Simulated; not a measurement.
Values are calculated unless marked as measured or tabulated.
Species: Pa XLVIII. Configuration: [Ar] 3d10 4s1 4p6 4d8 5d1 (not the ground configuration).

Level of theory: Dirac Kohn-Sham, LDA (Slater exchange, VWN5 correlation), spin-unpolarised, spherical densities, finite nucleus; open shells fill j = l - 1/2 first; Fermi nuclear charge, rms radius 5.6995 fm (a radial shooting solver on a logarithmic mesh with Libxc functionals).

Energy parts (hartree):
total: -25725.7596
kinetic: 31564.4369
electron-nucleus: -62501.5930
Hartree: 5571.2775
exchange-correlation: -359.8810

Orbitals (lengths in bohr, moments of r in powers of bohr; r(max) is where P^2 peaks):
orbital  occ.  eigenvalue (hartree)       <r^4>      <r>    r(max)  small-component weight
1s1/2       2             -4219.708   2.084e-07  0.01389  0.008297                1.24e-01
2s1/2       2             -852.7775  0.00002840  0.05752   0.04941                2.92e-02
2p1/2       2             -826.0083  0.00001625  0.04661   0.03532                2.93e-02
2p3/2       4             -692.8742  0.00003012  0.05669   0.04413                2.49e-02
3s1/2       2             -275.1792   0.0009736   0.1486    0.1389                1.02e-02
3p1/2       2             -263.0417   0.0008226   0.1395    0.1286                1.01e-02
3p3/2       4             -231.8634    0.001268   0.1570    0.1458                8.86e-03
3d3/2       4             -212.5168   0.0007961   0.1354    0.1121                8.70e-03
3d5/2       6             -206.1248   0.0009005   0.1405    0.1167                8.39e-03
4s1/2       1             -121.8079     0.01515   0.3037    0.2980                4.31e-03
4p1/2       2             -116.3848     0.01477   0.2992    0.2925                4.23e-03
4p3/2       4             -106.5090     0.02058   0.3264    0.3209                3.81e-03
4d3/2       4             -98.01052     0.01880   0.3141    0.3040                3.64e-03
4d5/2       4             -96.00594     0.02049   0.3215    0.3117                3.54e-03
5s1/2       0             -67.86634      0.1324   0.5302    0.5429                2.21e-03
5p1/2       0             -65.27549      0.1364   0.5318    0.5445                2.17e-03
5p3/2       0             -61.16960      0.1760   0.5677    0.5848                2.01e-03
5d3/2       1             -57.12375      0.1813   0.5669    0.5836                1.92e-03
5d5/2       0             -56.26913      0.1931   0.5763    0.5942                1.88e-03

The highest occupied level is 5d3/2 at -1554.4 eV. The configuration is held as typed, so some empty levels lie below it. The density falls to 0.001 e/bohr^3 at r = 1.17 bohr. Summed over all electrons, <r^2> = 2.544 bohr^2, which gives a Langevin (diamagnetic) susceptibility term of -2.01 x 10^-6 cm^3/mol. The electron density at the nucleus is 5.667e+06 e/bohr^3.

The run behind this took 0.16 s of wall time on one thread (processor not recorded).
